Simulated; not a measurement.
Cu(CO)Cl (CuCClO) was relaxed with r2SCAN-D4 (def2-TZVP) in these states: charge +1 doublet, neutral singlet. The geometries follow in no particular order.

A:

Cartesian coordinates in Å:
```
Cu -0.593 -0.406 0.331
C 0.495 0.553 -0.895
O 1.155 1.120 -1.596
Cl -1.057 -1.267 2.160
```

B:

```tsv
atom	x (Å)	y (Å)	z (Å)
Cu1	-0.021	0.568	-0.323
C2	0.035	-0.971	0.552
O3	0.071	-1.956	1.113
Cl4	-0.086	2.360	-1.342
```

Problem. Judge from the bond lengths which geometry belongs to which state (an estimate).

Solution. A is the charge +1 doublet (Cu1–C2 1.899 Å, C2–O3 1.117 Å, Cu1–Cl4 2.075 Å); B is the neutral singlet (Cu1–C2 1.772 Å, C2–O3 1.134 Å, Cu1–Cl4 2.062 Å).

Time and hardware: of two timed runs behind this (r2SCAN-D4/def2-TZVP relaxation), the shorter needed 8 s of wall time and the longer 1.9 min, on 4 threads of Arm Neoverse V2. Shared hosts; development build.
